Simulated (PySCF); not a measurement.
A structure optimised at PBE-D3(BJ)/def2-SVP, used in a PySCF frequency run:

```
N
H 1 1.0259
C 1 1.4562 2 113.23
H 3 1.1089 1 110.14 2 175.52
H 3 1.1139 4 106.75 1 -119.65
H 3 1.1153 4 107.21 5 -114.74
In 1 2.0379 2 113.79 3 145.36
Cl 7 2.3560 1 122.74 2 25.02
Cl 7 2.3605 1 118.05 2 -166.66
```

**Question.** Write its SMILES and formula.

**Answer.** C[NH][In]([Cl])[Cl], CH4Cl2InN

**Question.** What are its rotational constants (standard atomic weights)?

**Answer.** 2.0580, 1.3828, 0.83414 GHz
